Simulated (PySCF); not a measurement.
The aim was a calculation of ClO2W (SMILES [O]=[W](=[O])[Cl]), doublet, at a GFN2-xTB geometry (such geometries of metal compounds can be far from the true shape) (the multiplicity is a formal guess) (core potentials on W) with CAMB3LYP/def2-SV(P) in PySCF.

The PySCF input:
```python
from pyscf import gto, scf, dft

mol = gto.M(
    atom='''
W     0.105693   -0.145365    0.116326
O     1.675714   -0.570546   -0.302818
O    -0.638817   -0.855543    1.444022
Cl   -0.948029    1.303864   -1.043396
''',
    basis='def2-sv(p)',
    ecp={'W': 'def2-sv(p)'},
    charge=0,
    spin=1,
    verbose=3,
)

mf = dft.UKS(mol)
mf.xc = 'camb3lyp'
mf.disp = 'd3-bj'
mf.kernel()
```

Output, abridged:

```
Traceback (most recent call last):
  File "input.py", line 20, in <module>
  File "<string>", line 2, in kernel
  File "site-packages/pyscf/scf/hf.py", line 2099, in scf
  File "site-packages/pyscf/scf/hf.py", line 133, in kernel
  File "site-packages/pyscf/scf/hf.py", line 311, in energy_tot
  File "site-packages/pyscf/scf/dispersion.py", line 256, in check_disp
ValueError: Unknown dispersion version d3-bj.
```

Q: Why isn't this the intended calculation, and what should change?

A: The dispersion key is misspelt. The run stops with an error: `ValueError: Unknown dispersion version d3-bj.`. Mend: drop it, as the mended run does, or spell it d3bj.
```diff
 mf.xc = 'camb3lyp'
-mf.disp = 'd3-bj'
 mf.kernel()
```
The mended run converges to -677.44356 Eh.
